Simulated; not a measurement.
Reaction (redistribution): `O[Si](O)(Cl)C[SiH2]Cl` + `C[SiH2]O` → `O[Si](O)(O)Cl` + `C[SiH2]C[SiH2]Cl`

Computed with an electronic-structure code on PBE0-D4/def2-TZVP structures; ΔE is electronic, products minus reactants. CBS: MP2 limit from def2 TZ/QZ plus the TZ coupled-cluster correction, frozen cores. This one scheme is used for every species. DFT in def2-TZVPP. B3LYP here is the variant with VWN-RPA as its local correlation; programs differ in this. Each species was taken in one conformer, which may not be the lowest.

`O[Si](O)(Cl)C[SiH2]Cl`:

Cartesian coordinates in Å:
```
O 0.628 0.215 -2.542
Si 0.659 -0.214 -0.975
O 2.089 0.246 -0.349
Cl 0.485 -2.264 -0.797
C -0.797 0.560 -0.139
Si -1.156 -0.014 1.592
Cl 0.600 -0.058 2.695
H 1.362 -0.052 -3.098
H 2.241 0.042 0.578
H -1.691 0.357 -0.741
H -0.642 1.644 -0.136
H -1.715 -1.383 1.612
H -2.062 0.922 2.298
```

`C[SiH2]O`:

Cartesian coordinates in Å:
```
C -0.462 -0.909 -0.580
Si -0.056 0.493 0.578
O 1.536 0.928 0.515
H -1.512 -1.195 -0.474
H 0.154 -1.785 -0.364
H -0.298 -0.626 -1.624
H -0.287 0.090 1.986
H -0.927 1.659 0.249
H 1.853 1.347 -0.286
```

`O[Si](O)(O)Cl`:

Cartesian coordinates in Å:
```
O -0.582 0.006 1.502
Si 0.008 -0.026 -0.006
O -1.141 0.441 -1.048
O 1.278 0.973 -0.114
Cl 0.607 -1.943 -0.464
H -1.286 -0.604 1.726
H -0.949 0.390 -1.986
H 2.064 0.762 0.391
```

`C[SiH2]C[SiH2]Cl`:

Z-matrix (Å, degrees):
```
C
Si 1 1.869
H 1 1.093 2 110.8
H 1 1.092 2 110.8 3 -120.0
H 1 1.093 2 110.8 3 120.0
C 2 1.879 1 111.3 3 -60.0
H 2 1.490 1 110.0 3 179.2
H 2 1.490 1 110.0 3 60.8
Si 6 1.854 2 114.7 1 179.8
H 6 1.096 2 108.8 1 -58.5
H 6 1.096 2 108.9 1 58.1
Cl 9 2.064 6 110.4 2 179.9
H 9 1.483 6 111.2 2 61.3
H 9 1.483 6 111.2 2 -61.5
```

```tsv
level	ΔE (kJ/mol)	difference from CCSD(T)/CBS
PBE0-D4	-6.6	-0.5
B3LYP-D4	-3.0	3.1
ωB97M-V	-4.4	1.7
B2PLYP	-8.9	-2.8
PBE	-9.7	-3.6
r2SCAN	-9.2	-3.1
PBE0	-11.3	-5.2
B3LYP	-11.1	-5.0
HF/def2-TZVPP	-16.2	-10.1
SCS-MP2/def2-TZVPP	-7.0	-0.9
CCSD/def2-TZVPP	-9.6	-3.5
CCSD(T)/def2-TZVPP	-8.0	-1.9
HF/def2-QZVPP	-16.5	-10.4
MP2/def2-QZVPP	-4.6	1.5
SCS-MP2/def2-QZVPP	-6.2	-0.1
MP2/CBS(def2)	-3.6	2.5
CCSD(T)/CBS	-6.1	0
```

Largest T1 diagnostic among the species: 0.011.

The D4 term adds +8.2 kJ/mol with B3LYP and +4.7 kJ/mol with PBE0; it sums over pairs of atoms, weighted by their polarisabilities, and B3LYP, whose exchange is more repulsive, gets the larger term. In def2-TZVPP, CCSD(T) changes the Hartree–Fock value by +8.2 kJ/mol (the triples alone add +1.6 kJ/mol) and MP2 changes it by +10.6 kJ/mol.

CCSD(T)/CBS has its own doubt, a few kJ/mol and more with outer-core shells, so smaller differences from it don't rank the levels.

Wall times of runs on species here (8 to 14 atoms): PBE0-D4/def2-TZVPP single point (4 runs), 2 to 4.6 s each on 2 to 4 threads, plus one NVIDIA H100 GPU for 2 of the runs; wB97M-V/def2-TZVPP single point (4 runs), 5.5 to 9 s each on 2 to 4 threads, plus one NVIDIA H100 GPU for 2 of the runs; MP2/def2-QZVPP single point (3 runs), 4.3 to 11 s each on 2 to 4 threads, plus one NVIDIA H100 GPU for 2 of the runs; CCSD(T)/def2-QZVPP single point, 12 s on one NVIDIA H100 GPU, with 2 threads; PBE0-D4/def2-TZVP relaxation (4 runs), 16 to 44 s each on 2 to 4 threads, plus one NVIDIA H100 GPU for 2 of the runs; PBE0-D4/def2-TZVP vibrational analysis (2 runs), 70 s to 2.1 min each on 2 to 4 threads. The processor was AMD EPYC 7R13 (where recorded). Some hosts and some GPUs were shared, so the times are rough. The program was a development build.
